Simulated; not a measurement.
# Redistribution: C4H9F + C3H3F3 → C4H10 + C3H2F4

Species: C4H9F `CC(C)CF`, singlet; C3H3F3 `FC1C(F)C1F`, singlet; C4H10 (isobutane) `CC(C)C`, singlet; C3H2F4 `FC1C(F)C1(F)F`, singlet. The partners trade F for H; both sit on C, so the bond types are kept.

Shapes, held fixed at every level: PBE0-D4/def2-TZVP. Flexible molecules stand in one conformer, not always the lowest. Programs: an electronic-structure code. The zero-point and thermal change to 298 K, harmonic and unscaled (PBE0-D4/def2-TZVP), is -3.2 kJ/mol.

Task: Estimate ΔH(298 K) of this reaction.

Result: The highest level, CCSD(T)/CBS estimate, gives ΔH(298 K) = -7.7 kJ/mol; the levels span -19.3 to -4.5. The column of differences is taken from that level and isn't an error. No measured value is set beside it here. The CBS estimate extrapolates MP2 from def2-TZVPP and def2-QZVPP and adds CCSD(T) − MP2 in the triple-zeta set, cores frozen. Core time is wall time times threads, on shared x86 and Arm servers, and rough.

| level | kind | ΔH(298 K) (kJ/mol) | less CCSD(T)/CBS estimate | core time (sum over the molecules) |
| --- | --- | --- | --- | --- |
| HF/def2-SVP | Hartree–Fock | -5.7 | +2.0 | – |
| HF/def2-TZVPP | Hartree–Fock | -4.5 | +3.2 | – |
| SPW92/def2-TZVPP | LDA | -19.3 | -11.6 | 17 s |
| r2SCAN-D4/def2-TZVPP | meta-GGA | -14.1 | -6.4 | 57 s |
| B3LYP-D4/def2-TZVPP | global hybrid | -8.0 | -0.3 | 56 s |
| PBE0-D4/def2-TZVPP | global hybrid | -12.6 | -4.9 | 35 s |
| wB97M-V/def2-TZVPP | range-separated hybrid | -10.4 | -2.7 | 2.1 min |
| CCSD(T)/CBS estimate | coupled cluster or CI | -7.7 | 0.0 | 47 min |

Cost: 31 of the runs behind this (inputs of 9 to 14 atoms) took 0.85 s to 5.3 min of wall time each (median 4.8 s), on 4 threads of Arm Neoverse V1 or Intel Xeon 6975P-C (where recorded). Among them: PBE0-D4/def2-TZVPP single point (4 runs), 1.4 to 3.1 s each; CCSD(T)/def2-TZVPP single point (4 runs), 37 s to 5.3 min each. The times give a sense of scale, and aren't a controlled comparison. Some hosts were shared, and the program was a development build.
